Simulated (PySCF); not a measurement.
Bonds: Mo1-N2, Mo1-N6, Mo1-N10, Mo1-C14, Mo1-C16, Mo1-C18, C14-O15, C16-O17, C18-O19. N2 carries H3, H4, H5; N6 carries H7, H8, H9; N10 carries H11, H12, H13.

Geometry: PBE0-D3(BJ)/def2-SVP; GIAO absolute shieldings from PySCF, gas phase, scalar relativity only through the core potential, averaged over equivalent atoms.

At PBE0/pcSseg-1 (def2-TZVP on Mo) (238 basis functions, 87 s wall time on 1 thread of an Arm Neoverse V1, shared host):
| atoms | σ (ppm) |
| --- | --- |
| N10 | 255.3 |
| N2/N6 | 274.9 |
| H11/H12/H13 | 29.85 |
| H3/H4/H5/H7/H8/H9 | 30.40 |
| C14 | -55.9 |
| C16/C18 | -34.9 |
| O15 | -92.8 |
| O17/O19 | -75.4 |

Estimate the result of repeating the calculation with B3LYP/pcSseg-1 (def2-TZVP on Mo).

## Answers


| atoms | σ at B3LYP/pcSseg-1 (def2-TZVP on Mo) | change |
| --- | --- | --- |
| N10 | 248.9 | -6.4 |
| N2/N6 | 267.9 | -7.0 |
| H11/H12/H13 | 29.88 | +0.03 |
| H3/H4/H5/H7/H8/H9 | 30.39 | -0.01 |
| C14 | -62.8 | -6.9 |
| C16/C18 | -39.3 | -4.4 |
| O15 | -97.5 | -4.7 |
| O17/O19 | -77.1 | -1.7 |

The largest change is at N2/N6 (nitrogen bonded to Mo, 3 H). Cost: 238 basis functions, 66 s wall time on 1 thread of an Arm Neoverse V1, shared host.

Mo is described by an effective core potential, so it has no shielding of its own here; spin–orbit effects on the atoms bonded to it, which can be large, are absent, and the values of these neighbours are rough. The averaged H atoms aren't alike in the static structure (σ from 29 to 32 ppm); the average presumes fast exchange among these sites.
